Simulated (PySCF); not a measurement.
Species: C₅H₁₀NOS (doublet state).
Z-matrix (Å and degrees, GFN2-xTB geometry), rows numbered from 1:
```
C 
C   1  1.3142
C   2  1.5036  1  134.04
N   3  1.4259  2  102.94  1  -178.08
S   2  1.8091  1  126.44  3  -175.31
O   5  1.4757  2  107.73  1    13.28
C   5  1.8557  2   97.61  1   -94.99
C   7  1.5111  5  108.83  2   158.87
H   1  1.0777  2  119.33  3   175.59
H   1  1.0778  2  123.26  3    -3.57
H   3  1.0989  2  111.18  1   -53.06
H   3  1.1000  2  109.18  1    66.26
H   4  1.0122  3  113.10  2   116.44
H   7  1.0841  5  104.89  2   -79.35
H   7  1.0873  5  106.35  2    38.59
H   8  1.0882  7  110.68  5  -169.93
H   8  1.0870  7  110.77  5    69.24
H   8  1.0885  7  109.15  5   -50.20
```

The hyperfine couplings belong to this conformer and change with its torsions.

Identity: `C=C(C[NH])[S@](=O)CC` [radical].

Computed, not measured: PySCF 2.14.0, UKS B3LYP, pcH-1 on C H N O S, non-relativistic, mean-field spin-orbit, GIAO. One conformer (not necessarily the lowest) at the GFN2-xTB geometry, without solvent, vibrations or thermal averaging. A GFN2-xTB geometry isn't a minimum of the functional, and hyperfine couplings can be far from their values at a DFT geometry. The SCF solution wasn't tested for stability.

Question: Predict the first-order ENDOR lines of C3, C7, C2, C1, C8, N4, H12, H13, H15 and H10 under fast tumbling at B = 343.1 mT (X band).

Answer: ν± = |νn ± a/2|, one line for each electron-spin manifold; νn = |g_N| × 7.62259 MHz/T × B.

```json
{"nuclei": "C3", "isotope": "13C", "g_N": "1.4048", "νn (MHz)": "3.67", "a_iso (MHz)": "-20.95", "lower line (MHz)": "6.80", "upper line (MHz)": "14.15"}
{"nuclei": "C7", "isotope": "13C", "g_N": "1.4048", "νn (MHz)": "3.67", "a_iso (MHz)": "6.63", "lower line (MHz)": "0.36", "upper line (MHz)": "6.99"}
{"nuclei": "C2", "isotope": "13C", "g_N": "1.4048", "νn (MHz)": "3.67", "a_iso (MHz)": "4.54", "lower line (MHz)": "1.41", "upper line (MHz)": "5.94"}
{"nuclei": "C1", "isotope": "13C", "g_N": "1.4048", "νn (MHz)": "3.67", "a_iso (MHz)": "3.60", "lower line (MHz)": "1.87", "upper line (MHz)": "5.48"}
{"nuclei": "C8", "isotope": "13C", "g_N": "1.4048", "νn (MHz)": "3.67", "a_iso (MHz)": "3.27", "lower line (MHz)": "2.04", "upper line (MHz)": "5.31"}
{"nuclei": "N4", "isotope": "14N", "g_N": "0.4038", "νn (MHz)": "1.06", "a_iso (MHz)": "30.03", "lower line (MHz)": "13.96", "upper line (MHz)": "16.07"}
{"nuclei": "H12", "isotope": "1H", "g_N": "5.5857", "νn (MHz)": "14.61", "a_iso (MHz)": "66.48", "lower line (MHz)": "18.63", "upper line (MHz)": "47.85"}
{"nuclei": "H13", "isotope": "1H", "g_N": "5.5857", "νn (MHz)": "14.61", "a_iso (MHz)": "-41.55", "lower line (MHz)": "6.17", "upper line (MHz)": "35.38"}
{"nuclei": "H15", "isotope": "1H", "g_N": "5.5857", "νn (MHz)": "14.61", "a_iso (MHz)": "6.38", "lower line (MHz)": "11.42", "upper line (MHz)": "17.80"}
{"nuclei": "H10", "isotope": "1H", "g_N": "5.5857", "νn (MHz)": "14.61", "a_iso (MHz)": "-3.72", "lower line (MHz)": "12.75", "upper line (MHz)": "16.47"}
```

The rows for 13C, of low natural abundance, apply to labelled samples.

Question: Which pairs are centred on the nuclear Larmor frequency, and which on half the coupling?

Answer: Centred on νn, since |a| < 2νn: C7, C2, C1, C8, H15 and H10. Centred on |a|/2 and split by 2νn: C3, N4, H12 and H13.

Question: At what field would the lower line of H13 fall to zero frequency?

Answer: Where νn = |a|/2, that is B = 20.77 MHz/(5.5857 × 7.62259 MHz/T) = 488 mT, as far as first order holds there.

Couplings of abundant isotopes left out: H11 (1.3 MHz) and H9 (1.3 MHz).

The PySCF run behind this (18 atoms in its input) needed 2 min (wall time) on one thread of Arm Neoverse V1, with a peak memory of 1.1 GiB. The host was shared with other jobs, which can slow a run.
